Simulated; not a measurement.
Reactions of `[SiH3]O[SiH2]CCl`.

Computed with an electronic-structure code on PBE0-D4/def2-TZVP structures; ΔE is electronic, products minus reactants. CCSD(T)/CBS is the MP2 limit (def2-TZVPP, def2-QZVPP) plus CCSD(T) − MP2 in def2-TZVPP, frozen cores. This one scheme is used for every species, atoms too. For atomizations the MP2-based limit and the directly extrapolated one differ by several kJ/mol either way, and by 10 to 25 for some Ge, Se and Sn compounds, so smaller differences from it don't rank the levels. DFT in def2-TZVPP. Open shells (•) are unrestricted, without spin–orbit coupling. Spin–orbit coupling would lower the free atoms: a little for C, Cl, O, Si. Elements past krypton have def2 core potentials. For Te, Zr outer-core shells are correlated without core-valence functions, so the limit isn't a true one: a few kJ/mol of doubt a bond, and 10 to 20 or more in all where bonds break to atoms. One conformer a species, not always the lowest. Close contacts that the SMILES don't draw, and that count in the energies: H···Zr 2.69 Å in `C[O][Zr]1234([CH3])([N](C)C)[C@H]5[C@@H]1[C@@H]2[C@@H]3[C@H]54`; Cl···Al 2.61 Å in `[AlH2][NH][SiH2]CCl`.

```csv
reaction,CCSD(T)/CBS(def2) (kcal/mol)
`[SiH3]O[SiH2]CCl` + `C[O][Zr]1234([CH3])([N](C)C)[C@H]5[C@@H]1[C@@H]2[C@@H]3[C@H]54` → `C[O][Zr]1234([CH3])([N](C)C)[C@@H]5[C@H]1[C@H]2[C@@]3([SiH3])[C@@H]54` + `O[SiH2]CCl`,22.2
`[SiH3]O[SiH2]CCl` → `CCl` + `[SiH]O[SiH3]`,46.6
`[SiH3]O[SiH2]CCl` + H₂O → `O[SiH2]CCl` + `O[SiH3]`,?
`[SiH3]O[SiH2]CCl` + CH₃OH → `CO[SiH2]O[SiH3]` + `CCl`,-27.1
`[SiH3]O[SiH2]CCl` + `C=N` → `C=N[SiH2]O[SiH3]` + `CCl`,-12.2
`[SiH3]O[SiH2]CCl` + `[NH2][AlH2]` → `[AlH2][NH][SiH2]CCl` + `O[SiH3]`,?
`[SiH3]O[SiH2]CCl` + H₂Te → `ClC[TeH]` + `[SiH3]O[SiH3]`,?
`[SiH3]O[SiH2]CCl` → `O[SiH2]CCl` + `[SiH2]`,81.2
`[SiH3]O[SiH2]CCl` + H₂S → `S[SiH2]CCl` + `O[SiH3]`,13.0
`[SiH3]O[SiH2]CCl` → C• + Cl• + 7 H• + O• + 2 Si•,981.7
```

**Question.** Fill in the missing values. (Best estimate.)

**Answer.** The program gave: `[SiH3]O[SiH2]CCl` + H₂O → `O[SiH2]CCl` + `O[SiH3]`: +5.4 kcal/mol; `[SiH3]O[SiH2]CCl` + `[NH2][AlH2]` → `[AlH2][NH][SiH2]CCl` + `O[SiH3]`: +10.3 kcal/mol; `[SiH3]O[SiH2]CCl` + H₂Te → `ClC[TeH]` + `[SiH3]O[SiH3]`: +11.0 kcal/mol.

Largest T1 diagnostic: 0.015, for `C[O][Zr]1234([CH3])([N](C)C)[C@@H]5[C@H]1[C@H]2[C@@]3([SiH3])[C@@H]54`.

Wall times of runs on species here (3 to 32 atoms): PBE0-D4/def2-TZVPP single point (20 runs), 0.2 to 4.6 s each on 2 to 11 threads, plus one NVIDIA H100 GPU for 2 of the runs; CCSD(T)/def2-QZVPP single point (8 runs), 1.4 to 87 s each on 2 threads; MP2/def2-QZVPP single point (12 runs), 4.3 to 33 s each on 2 to 11 threads, plus one NVIDIA H100 GPU for 2 of the runs; PBE0-D4/def2-TZVP vibrational analysis (18 runs), 0.8 s to 3.6 min each on 2 to 4 threads. They ran on various AMD EPYC, Arm Neoverse and Intel Xeon processors (where recorded). Some hosts were shared with other jobs. The program was a development build.
